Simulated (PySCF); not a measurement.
H2BO3, charge -1, singlet, at a GFN2-xTB geometry (a state made from the parent by changing its charge); PySCF with CASSCF(4,6)/cc-pVDZ.

The PySCF input:
```python
from pyscf import gto, scf, mcscf
import numpy

mol = gto.Mole()
mol.atom = '''
    O     1.39719664   -0.49191128    0.00502636
    B     0.21035898   -0.07406112    0.00075676
    O    -0.98571404   -0.94172050   -0.01182380
    O    -0.17838640    1.35156556    0.00763599
    H    -1.78424660   -0.41233325    0.00450589
    H    -1.13231782    1.43916864   -0.01499811
'''
mol.basis = 'cc-pvdz'
mol.charge = -1
mol.verbose = 4
mol.build()

mf = scf.RHF(mol)
mf.kernel()
mc = mcscf.CASSCF(mf, 6, 4)
mc.kernel()
occ = numpy.linalg.eigvalsh(mc.fcisolver.make_rdm1(mc.ci, mc.ncas, mc.nelecas))[::-1]
ss = mc.fcisolver.spin_square(mc.ci, mc.ncas, mc.nelecas)[0]
print('natural occupations', occ.round(4), ' <S^2>', round(ss, 4))
```

It wrote (shortened):

```
PySCF version 2.14.0

[INPUT] verbose = 4
[INPUT] num. atoms = 6
[INPUT] num. electrons = 32
[INPUT] charge = -1
[INPUT] spin (= nelec alpha-beta = 2S) = 0
[INPUT] symmetry False subgroup None
[INPUT] Mole.unit = angstrom
[INPUT] Symbol           X                Y                Z      unit          X                Y                Z       unit  Magmom
[...]
nuclear repulsion = 105.263498784548
number of shells = 26
number of NR pGTOs = 118
number of NR cGTOs = 66
basis = cc-pvdz
ecp = {}

******** <class 'pyscf.scf.hf.RHF'> ********
method = RHF
initial guess = minao
damping factor = 0
level_shift factor = 0
DIIS = <class 'pyscf.scf.diis.CDIIS'>
diis_start_cycle = 1
diis_space = 8
diis_damp = 0
SCF conv_tol = 1e-09
SCF conv_tol_grad = None
SCF max_cycles = 50
direct_scf = True
direct_scf_tol = 1e-13
Set gradient conv threshold to 3.16228e-05
Initial guess from minao.
init E= -250.743876050275
[...]
cycle= 1 E= -250.393948062775  delta_E= 0.35  |g|= 0.943  |ddm|=  2.2
[...]
cycle= 2 E= -250.515680140148  delta_E= -0.122  |g|= 0.595  |ddm|= 0.953
[...]
cycle= 3 E= -250.578867785709  delta_E= -0.0632  |g|= 0.0611  |ddm|= 0.358
[...]
cycle= 4 E= -250.579998624476  delta_E= -0.00113  |g|= 0.028  |ddm|= 0.063
[...]
cycle= 5 E= -250.580220592967  delta_E= -0.000222  |g|= 0.00673  |ddm|= 0.0266
[...]
cycle= 6 E= -250.580244054242  delta_E= -2.35e-05  |g|= 0.00235  |ddm|= 0.00924
[...]
cycle= 7 E= -250.580248071967  delta_E= -4.02e-06  |g|= 0.000637  |ddm|= 0.00451
[...]
cycle= 8 E= -250.58024840583  delta_E= -3.34e-07  |g|= 0.000155  |ddm|= 0.00144
[...]
cycle= 9 E= -250.580248422982  delta_E= -1.72e-08  |g|= 3.95e-05  |ddm|= 0.000325
[...]
cycle= 10 E= -250.580248424053  delta_E= -1.07e-09  |g|= 9.14e-06  |ddm|= 8.53e-05
[...]
cycle= 11 E= -250.580248424101  delta_E= -4.81e-11  |g|= 1.66e-06  |ddm|= 1.87e-05
[...]
Extra cycle  E= -250.580248424101  delta_E= 1.71e-13  |g|= 9.02e-07  |ddm|= 2.14e-06
converged SCF energy = -250.580248424101

******** <class 'pyscf.mcscf.mc1step.CASSCF'> ********
CAS (2e+2e, 6o), ncore = 14, nvir = 46
max_cycle_macro = 50
max_cycle_micro = 4
conv_tol = 1e-07
conv_tol_grad = None
orbital rotation max_stepsize = 0.02
orbital rotation threshold for CI restart = 0.01
augmented hessian ah_max_cycle = 30
augmented hessian ah_conv_tol = 1e-12
augmented hessian ah_linear dependence = 1e-14
augmented hessian ah_level shift = 1e-08
augmented hessian ah_start_tol = 2.5
augmented hessian ah_start_cycle = 3
[...]
CASCI E = -250.584312305840  S^2 = 0.0000000
[...]
macro iter   2 ( 21 JK    4 micro), CASSCF E = -250.624103269993  dE = -2.26673303e-02  S^2 = 0.0000000
               |grad[o]|=0.0404  |grad[c]|=0.0294  |ddm|=0.0306  |maxRot[o]|=0.299
macro iter   3 ( 21 JK    4 micro), CASSCF E = -250.631657537430  dE = -7.55426744e-03  S^2 = 0.0000000
               |grad[o]|=0.0277  |grad[c]|=0.0101  |ddm|=0.0049  |maxRot[o]|= 0.23
macro iter   4 ( 21 JK    4 micro), CASSCF E = -250.633389496481  dE = -1.73195905e-03  S^2 = 0.0000000
               |grad[o]|=0.0107  |grad[c]|=0.00398  |ddm|=0.00169  |maxRot[o]|=0.312
macro iter   5 ( 21 JK    4 micro), CASSCF E = -250.635248312002  dE = -1.85881552e-03  S^2 = 0.0000000
               |grad[o]|=0.00748  |grad[c]|=0.00552  |ddm|=0.0019  |maxRot[o]|=0.311
macro iter   6 ( 21 JK    4 micro), CASSCF E = -250.638370923641  dE = -3.12261164e-03  S^2 = 0.0000000
               |grad[o]|=0.00377  |grad[c]|=0.018  |ddm|=0.00205  |maxRot[o]|=0.305
macro iter   7 ( 21 JK    4 micro), CASSCF E = -250.642537714336  dE = -4.16679069e-03  S^2 = 0.0000000
               |grad[o]|=0.00514  |grad[c]|=0.00996  |ddm|=0.00341  |maxRot[o]|=0.307
macro iter   8 ( 21 JK    4 micro), CASSCF E = -250.644389173208  dE = -1.85145887e-03  S^2 = 0.0000000
               |grad[o]|=0.00446  |grad[c]|=0.00894  |ddm|=0.00331  |maxRot[o]|=0.307
macro iter   9 ( 12 JK    4 micro), CASSCF E = -250.644480802751  dE = -9.16295427e-05  S^2 = 0.0000000
               |grad[o]|=0.00167  |grad[c]|=0.00424  |ddm|=0.00267  |maxRot[o]|=0.0874
macro iter  10 (  7 JK    3 micro), CASSCF E = -250.644483821627  dE = -3.01887644e-06  S^2 = 0.0000000
               |grad[o]|=0.000261  |grad[c]|=0.000863  |ddm|=0.000693  |maxRot[o]|=0.016
macro iter  11 (  3 JK    1 micro), CASSCF E = -250.644483979756  dE = -1.58129154e-07  S^2 = 0.0000000
               |grad[o]|=8.24e-05  |grad[c]|=0.000576  |ddm|=8.6e-05  |maxRot[o]|=0.00227
macro iter  12 (  3 JK    1 micro), CASSCF E = -250.644484049232  dE = -6.94756466e-08  S^2 = 0.0000000
               |grad[o]|=5.29e-05  |grad[c]|=0.000383  |ddm|=5.3e-05  |maxRot[o]|=0.00145
1-step CASSCF converged in  12 macro (193 JK  41 micro) steps
CASSCF canonicalization
Density matrix diagonal elements [1.96927944 1.97618582 0.00214106 0.02112637 0.02902135 0.00224596]
CASSCF energy = -250.644484049232
CASCI E = -250.644484049232  E(CI) = -4.40693780492484  S^2 = 0.0000000
natural occupations [1.9767 1.9697 0.0286 0.0206 0.0023 0.0021]  <S^2> 0.0
```
